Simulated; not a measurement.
Cm XXIX, 68 electrons, occupied as [Xe] 4f14.

Method: non-relativistic Kohn-Sham, LDA (Slater exchange, Perdew-Wang correlation), spin-unpolarised, spherical densities, point nucleus; relativity is left out, which matters for an element this heavy; computed with a radial shooting solver on a logarithmic mesh with Libxc functionals.

Energy parts (eV):
total: -763789.82
kinetic: 763621.13
electron-nucleus: -1759401.86
Hartree: 243558.10
exchange-correlation: -11567.19

Orbitals (lengths in bohr, moments of r in powers of bohr; <r^-3> diverges for s and p1/2; r(90%) holds 90 % of the orbital's charge):
| orbital | occ. | eigenvalue (eV) | r(90%) | <r^2> | <r^-3> |
|---|---|---|---|---|---|
| 1s | 2 | -110449.4 | 0.0280 | 0.0003315 | - |
| 2s | 2 | -19955.14 | 0.101 | 0.005071 | - |
| 2p | 6 | -19364.47 | 0.0893 | 0.003717 | 32140 |
| 3s | 2 | -5652.294 | 0.237 | 0.03030 | - |
| 3p | 6 | -5360.255 | 0.229 | 0.02756 | 7361 |
| 3d | 10 | -4814.088 | 0.205 | 0.02074 | 1347 |
| 4s | 2 | -1986.554 | 0.487 | 0.1324 | - |
| 4p | 6 | -1849.295 | 0.490 | 0.1318 | 1977 |
| 4d | 10 | -1592.815 | 0.492 | 0.1283 | 336.0 |
| 4f | 14 | -1236.453 | 0.481 | 0.1149 | 89.78 |
| 5s | 2 | -934.9145 | 0.903 | 0.4702 | - |
| 5p | 6 | -875.2007 | 0.926 | 0.4905 | 620.8 |

The highest occupied level is 5p at -875.20 eV. For comparison, the ionisation energy in NIST's Atomic Spectra Database is 910 eV (theoretical). In exact Kohn-Sham theory the highest level is minus the ionisation energy, but local and semilocal functionals leave it too shallow, through self-interaction and a potential that decays too fast; potentials with the right tail come closer. Summed over all electrons, <r^2> = 8.298 bohr^2, which gives a Langevin (diamagnetic) susceptibility term of -6.57 x 10^-6 cm^3/mol. Virial ratio -V/T = 2.00022. The density falls to 0.001 e/bohr^3 at r = 1.50 bohr. The electron density at the nucleus is 6.389e+05 e/bohr^3.

Timing: the run behind this took 0.1 s of wall time on one thread (processor not recorded).
